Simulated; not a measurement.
Starting geometry of a relaxation: SiCH2, start arrangement: linear.

```xyz
4

Si     0.0000     0.0000    -0.8475
C      0.0000     0.0000     1.0225
H      0.0000     0.0000    -2.2675
H      0.0000     0.0000     2.0925
```
Charge 0, spin multiplicity 1.

Question: Where does a relaxation with PBE/def2-TZVP, restricted take it?

Answer: After 6 energy evaluations the energy has fallen by 29.8 kcal/mol and the network of the start is kept, and the end is a linear chain H–Si–C–H. The end point (C∞v): saddle of order 2, 459i, 459i cm⁻¹. The lowest imaginary mode moves mainly H3, H4. The symmetry of the start probably held the run here.
Pushed off the saddle, the structure relaxes by a further 6.61 kcal/mol and now the bonds are those of the previous point: a trans-bent chain H–Si–C–H (now against before: C–Si 1.65 against 1.60 Å; sorted bond angles differing by up to 58°). The end point (Cs): minimum.

Final geometry:
```xyz
4

Si     0.0000    -0.4556    -0.7430
C      0.0000     0.1313     0.8018
H      0.0000     0.4404    -1.9387
H      0.0000    -0.0029     1.8799
```

Another start of this set ends 37.4 kcal/mol lower at this level (C=[Si]; C2v). Bonds are judged by distance (1.2 times the sum of covalent radii, 1.32 for bridging hydrogen, 1.5 where pieces are held stiffly; atoms across a flat four-ring of two O, N, S or halogen bridges, and doubly bridged s-block atoms, are not joined).
